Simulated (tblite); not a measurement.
Compound: C4H6ClNSi.
Geometry (GFN2-xTB, Å), atoms numbered from 1 in this order:
```
atom  x, y, z in Å
C1     0.1357   -1.9249    0.3515
C2    -0.4734   -0.8219   -0.0823
C3    -1.8206   -0.5732    0.2774
N4    -2.9126   -0.3569    0.5521
C5     0.1744    0.2376   -0.9156
Si6    0.6965    1.7383    0.1587
Cl7    1.9770    1.0685    1.5592
H8    -0.3701   -2.6452    0.9717
H9     1.1603   -2.1331    0.0938
H10    1.0471   -0.1838   -1.4169
H11   -0.5205    0.5784   -1.6837
H12    1.3747    2.7059   -0.6981
H13   -0.4730    2.3108    0.8144
```

Computed values, GFN2-xTB/tblite, gas phase, harmonic and unscaled. Against measured fundamentals such values can be off by several per cent, at times by over 20. Modes of hydrogen on silicon can be 10 to 20 % off. One conformer, not necessarily the lowest.

Harmonic wavenumbers (cm⁻¹): 26.6, 50.1, 99.2, 181.7, 190.8, 295.9, 356.6, 467.6, 498.1, 548.8, 561.2, 593.3, 671.7, 698.5, 749.4, 771.3, 793.2, 843.5, 891.9, 963.8, 1099.3, 1209.4, 1273.0, 1397.5, 1454.5, 1661.8, 2285.0, 2310.8, 2375.8, 2984.1, 2993.3, 3107.4, 3137.7.

A = 2855, B = 1070, C = 965.0 MHz; mass 130.996 u (most abundant isotopes); point group C1, symmetry number 1.

Problem. What is the zero-point energy?

Solution. Half the sum of the wavenumbers: 18771 cm⁻¹ = 224.56 kJ/mol.

Problem. What is S at 200 K and 1 bar for an ideal gas of classical rigid rotors and harmonic oscillators?

Solution. Translation 161.36, rotation 116.69, vibration 75.34: S = 353.4 J/(mol K).

Problem. And Cp and H(200 K) − H(0)?

Solution. Cp = 104.79 J/(mol K), of which vibrations give 71.53 (their classical limit is 33 R = 274.4); H(200 K) − H(0) = 14.11 kJ/mol without the zero-point energy, 7.46 from vibrations.

Problem. Blend soft modes into free rotors: weight 1/[1 + (100 cm⁻¹/ν̃)⁴] for the oscillator and the rest for a rotor with moment μB/(μ + B), μ = h/(8π²ν), B = 10⁻⁴⁴ kg m². What vibrational entropy results?

Solution. 65.37 J/(mol K) in place of 75.34, which changes −T·S at 200 K by +1.99 kJ/mol.

Problem. How do the functions run with temperature in this model?

Solution. 
```tsv
T (K)	S (J/(mol K))	Cp (J/(mol K))	H − H(0) (kJ/mol)	G − H(0) (kJ/mol)	ln q(vib)
100	294.2	70.8	5.37	-24.05	2.25
300	402.4	138.3	26.31	-94.41	6.79
500	485.2	186.1	59.14	-183.47	11.03
800	582.6	227.7	121.79	-344.29	16.77
1000	635.5	245.7	169.22	-466.23	20.20
```

q(vib) and H(0) count from the zero-point level.

Problem. Which modes carry the vibrational entropy at 200 K?

Solution. 26.6 cm⁻¹: 22.08; 50.1 cm⁻¹: 16.84; 99.2 cm⁻¹: 11.29; 181.7 cm⁻¹: 6.66; 190.8 cm⁻¹: 6.30; 295.9 cm⁻¹: 3.44 J/(mol K); the other 27 give 8.72 together.

Hindered rotation and anharmonicity are outside this model. Other conformers, if any are populated, would add a mixing term that is left out. The structure is chiral; the term R ln 2 for an equal mix with its mirror image is left out.

Run time: the GFN2-xTB harmonic vibrations run behind this (13 atoms in its input) took 0.36 s of wall time on one thread of Arm Neoverse V2, with a peak memory of 0.18 GiB. The host was shared with other jobs.
